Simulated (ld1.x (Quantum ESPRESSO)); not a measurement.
PBE PAW dataset for Eu, non-relativistic all-electron reference.

| Property | Result |
| --- | --- |
| Element | europium (Eu) |
| Generator | ld1.x (Quantum ESPRESSO) 7.5 |
| Type | PAW |
| Functional | PBE |
| Relativity | non-relativistic |
| Frozen core | [Kr] 4d10 4f7 |
| Valence charge | 10 |
| Reference configuration | 5s2 5p6 5d0 6s2 6p0 |
| Partial waves | 5s (bound): rcut 1.90, rcutus 2.05 bohr; 6s (bound): rcut 1.90, rcutus 2.05 bohr; 5p (bound): rcut 2.65, rcutus 2.95 bohr; 6p (bound, empty): rcut 2.65, rcutus 2.95 bohr; 5d (bound, empty): rcut 2.20, rcutus 3.12 bohr; 5d channel at 5.1 Ry: rcut 2.20, rcutus 3.12 bohr |
| Local potential | all-electron potential smoothed inside 1.90 bohr (lloc = -1) |
| Core correction | Bessel-smoothed model core inside 1.55 bohr |
| Augmentation charge | BESSEL, radius 2.05 bohr |

All-electron outer shells of the reference configuration (PBE, non-relativistic, ld1.x):

```json
{"shell": "4d", "level (eV)": "-137.05", "outermost node (bohr)": "0.27", "outermost maximum (bohr)": "0.57"}
{"shell": "5s", "level (eV)": "-39.21", "outermost node (bohr)": "0.71", "outermost maximum (bohr)": "1.31"}
{"shell": "5p", "level (eV)": "-23.13", "outermost node (bohr)": "0.74", "outermost maximum (bohr)": "1.45"}
{"shell": "4f", "level (eV)": "-6.11", "outermost node (bohr)": "–", "outermost maximum (bohr)": "0.58"}
{"shell": "6s", "level (eV)": "-3.41", "outermost node (bohr)": "1.78", "outermost maximum (bohr)": "3.88"}
{"shell": "5d", "level (eV)": "-2.20", "outermost node (bohr)": "0.82", "outermost maximum (bohr)": "2.08"}
{"shell": "6p", "level (eV)": "-1.35", "outermost node (bohr)": "2.07", "outermost maximum (bohr)": "4.99"}
```

Calculated quality:

| Item | Value |
| --- | --- |
| Largest excitation error | -29 meV (all-electron minus pseudo) for 5s2 5p6 5d0 6s0 6p0, out of 7 test configurations |
| Lowest eigenvalue of the overlap operator | -0.34 (p channel); it is negative, so in a basis up to 400 Ry S is not positive definite and the file is unfit for use |

The ghost test of this file was not conclusive. Its overlap operator is not positive definite in a basis up to 400 Ry (lowest eigenvalue p -0.34), so the file is unfit for use: the generalised eigenproblem breaks down once the basis is large enough, and its test numbers describe a broken file.

Generation and tests took about 3.3 s on one core of a shared server CPU.
